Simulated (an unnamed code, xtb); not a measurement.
C3H6Be: 6 structures ranked

6 gas-phase structures of C3H6Be, found in a search over its isomers (lower ones may exist). Each was relaxed with GFN2-xTB; where two conformers were screened, the lower at r2SCAN-D4/def2-SVP is listed:

A. a singlet given by its coordinates
B. `[BeH][CH2]C=C`, a singlet
C. `[BeH][C](=C)C`, a singlet
D. `[BeH][CH]1CC1`, a singlet
E. `[BeH]/[CH]=C/C`, a singlet
F. `[BeH]/[CH]=C\C`, a singlet

A (Å):

```xyz
10

C     0.2014   -0.6373   -0.2962
C     0.5330   -0.4389    1.0436
C     0.2396    0.7698    1.6742
Be   -1.2043    0.0883    0.7009
H    -2.4529    0.2856    0.5845
H     0.3413    0.2018   -0.9662
H     0.4484   -1.5827   -0.7522
H     0.7589   -1.3028    1.6560
H     0.3804    1.6735    1.0942
H     0.5157    0.8899    2.7097
```

Close contacts (Å): C1–C2 1.39, C1–Be4 1.87, C2–C3 1.39, C2–Be4 1.85, C3–Be4 1.87, C1–H6 1.08, C1–H7 1.08, C2–H8 1.08, C3–H9 1.08, C3–H10 1.08, Be4–H5 1.27.

Task: Which do you expect lowest at r2SCAN-D4/def2-SVP, and how would the others follow?

Result: Calculated order at r2SCAN-D4/def2-SVP: E (0.0), F (0.8), A (3.9), C (4.2), B (8.1), D (14.8) kcal/mol. Less than 1 kcal/mol parts E and F; A and C, so the order within those pairs means little.

Energies above the lowest of each column, in kcal/mol; the last columns are at B3LYP/6-31G* geometries and were run for some of them only (a dash: not run or not comparable):

```json
{"structure": "E", "GFN2-xTB": "7.2", "HF/STO-3G": "0.0", "r2SCAN-D4/def2-SVP": "0.0", "B3LYP/6-31G*": "0.0", "CCSD(T)/def2-TZVP": "0.0"}
{"structure": "F", "GFN2-xTB": "6.1", "HF/STO-3G": "0.9", "r2SCAN-D4/def2-SVP": "0.8", "B3LYP/6-31G*": "0.7", "CCSD(T)/def2-TZVP": "0.4"}
{"structure": "A", "GFN2-xTB": "0.0", "HF/STO-3G": "10.9", "r2SCAN-D4/def2-SVP": "3.9", "B3LYP/6-31G*": "4.6", "CCSD(T)/def2-TZVP": "4.5"}
{"structure": "C", "GFN2-xTB": "7.8", "HF/STO-3G": "4.7", "r2SCAN-D4/def2-SVP": "4.2", "B3LYP/6-31G*": "2.7", "CCSD(T)/def2-TZVP": "2.3"}
{"structure": "B", "GFN2-xTB": "12.8", "HF/STO-3G": "11.8", "r2SCAN-D4/def2-SVP": "8.1", "B3LYP/6-31G*": "5.0", "CCSD(T)/def2-TZVP": "–"}
{"structure": "D", "GFN2-xTB": "4.3", "HF/STO-3G": "12.8", "r2SCAN-D4/def2-SVP": "14.8", "B3LYP/6-31G*": "–", "CCSD(T)/def2-TZVP": "–"}
```

CCSD(T)/def2-TZVP puts E lowest of those it was run on, with F within 1 kcal/mol; GFN2-xTB picks A. CCSD(T)/def2-TZVP orders those it was run on as E (0.0), F (0.4), C (2.3), A (4.5) kcal/mol. Less than 1 kcal/mol parts E and F, so the order within that pair means little. Flexible structures stand in one conformer each, not always the lowest. Frequencies (B3LYP/6-31G*) were run for A, C, E, F alone.

Over these structures GFN2-xTB departs from r2SCAN-D4/def2-SVP by 5.5 kcal/mol on average once a common shift is removed. The r2SCAN-D4/def2-SVP energy: about 3.5 s on a shared host (unnamed code, xtb 6.7.1 (Pople sets with spherical d functions)).

Hardware used for the timed runs behind this: one thread of Intel Xeon at 2.5 GHz (Skylake/Cascade Lake). The machines were shared, and the unnamed code was a development build.
